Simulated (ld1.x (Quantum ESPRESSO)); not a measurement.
## H (Z = 1): ultrasoft pseudisation with LDA (PZ), scalar-relativistic reference atom.

```
Element                 : hydrogen (H)
Generator               : ld1.x (Quantum ESPRESSO) 7.5
Type                    : ultrasoft
Functional              : LDA (PZ)
Relativity              : scalar-relativistic
Frozen core             : none
Valence charge          : 1
Reference configuration : 1s1
Partial waves           : 1s (bound): rcut 1.30, rcutus 1.45 bohr; 1s channel at 1.85 Ry: rcut 1.30, rcutus 1.45 bohr
Local potential         : all-electron potential smoothed inside 1.25 bohr (lloc = -1)
Core correction         : none
Augmentation charge     : built from norm-conserving waves at rcut, not smoothed further
```

All-electron outer shells of the reference configuration (LDA (PZ), scalar-relativistic, ld1.x):

| shell | level (eV) | outermost node (bohr) | outermost maximum (bohr) |
| --- | --- | --- | --- |
| 1s | -6.36 | – | 1.05 |

Is the overlap operator S = 1 + Σ q|β⟩⟨β| positive definite (Bessel basis up to 400 Ry)?

Yes: its lowest eigenvalue is 0.96 (s channel).

A Bessel basis up to 400 Ry misses an occupied level by 0.03 Ry, so cutoffs and ghosts were not judged.

Run time: the run behind this took 0.39 s of wall time on one thread (processor not recorded).
